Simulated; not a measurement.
`Cl[SiH2]Cl` + `CC[NH][GeH3]` → `CC[N]([GeH3])[SiH2]Cl` + HCl at 600 K and 1 bar (ligand exchange at the Si–Cl bond).

Program: an electronic-structure code. Geometries: PBE0-D4/def2-TZVP. ΔE: electronic, gas phase. CCSD(T)/CBS is the MP2 limit (def2-TZVPP, def2-QZVPP) plus CCSD(T) − MP2 in def2-TZVPP, frozen cores. This one scheme is used for every species. For Ge outer-core shells are correlated without core-valence functions, which leaves a few kJ/mol of doubt a bond. Scalar relativity is left out up to krypton. Each species was taken in one conformer, which may not be the lowest.

```json
{"species": "`Cl[SiH2]Cl`", "CCSD(T)/CBS energy (Eh)": "-1209.93203", "H − E (kJ/mol)": "89.6", "S (J/(mol·K))": "338.0"}
{"species": "`CC[NH][GeH3]`", "CCSD(T)/CBS energy (Eh)": "-2212.32878", "H − E (kJ/mol)": "341.1", "S (J/(mol·K))": "437.9"}
{"species": "`CC[N]([GeH3])[SiH2]Cl`", "CCSD(T)/CBS energy (Eh)": "-2961.87329", "H − E (kJ/mol)": "391.7", "S (J/(mol·K))": "560.2"}
{"species": "HCl", "CCSD(T)/CBS energy (Eh)": "-460.38127", "H − E (kJ/mol)": "35.4", "S (J/(mol·K))": "207.2"}
```

H − E and S are ideal-gas, rigid-rotor, harmonic terms from PBE0-D4/def2-TZVP, for one conformer and one mirror image of each species. 1 Eh = 2625.50 kJ/mol, R = 8.31446 J/(mol·K).

By hand: ΔE, ΔH, ΔS and ΔG.

ΔE = (-2961.87329) + (-460.38127) − (-1209.93203) − (-2212.32878) = 0.00625 Eh = 16.4 kJ/mol. Δ(H − E) = 391.7 + 35.4 − 89.6 − 341.1 = -3.6, so ΔH = 12.8 kJ/mol. ΔS = 560.2 + 207.2 − 338.0 − 437.9 = -8.5 J/(mol·K). ΔG = 12.8 − 600 × (-8.5)/1000 = 17.9 kJ/mol.

By hand: the equilibrium constant, and the temperature at which ΔG would vanish if ΔH and ΔS stayed fixed.

log₁₀ K = −ΔG/(RT ln 10) = -1.6. ΔH and −TΔS have one sign here, so there is no such temperature.

TΔS isn't small against ΔH here. A doubt of 5 kJ/mol in ΔE shifts log₁₀ K by 0.4 here. Other conformers and mirror images would add mixing entropy, several J/(mol·K) or more a flexible species. Modes under 60 cm⁻¹, often nearly free rotors, make the harmonic entropy too high. These are equilibria of isolated gas molecules and say nothing of rates. Largest T1 diagnostic: 0.011 (customary marks: 0.02 for closed shells, 0.045 for open ones).

ΔS is within the doubt of such terms, so its sign, and with it that verdict, could turn.

Wall-clock times of runs on species here (2 to 16 atoms): CCSD(T)/def2-QZVPP single point, 0.95 s on 2 threads; CCSD(T)/def2-TZVPP single point (4 runs), 0.25 to 7 s each on 2 to 3 threads, plus one NVIDIA H100 GPU for 2 of the runs; MP2/def2-QZVPP single point (3 runs), 3.7 to 7.5 s each on 2 to 3 threads, plus one NVIDIA H100 GPU for 2 of the runs; PBE0-D4/def2-TZVP vibrational analysis (4 runs), 1.5 s to 1.8 min each on 2 to 3 threads, plus one NVIDIA H100 GPU for 2 of the runs. The processor was AMD EPYC 7R13 (where recorded). Some hosts and some GPUs were shared, and the program was a development build.
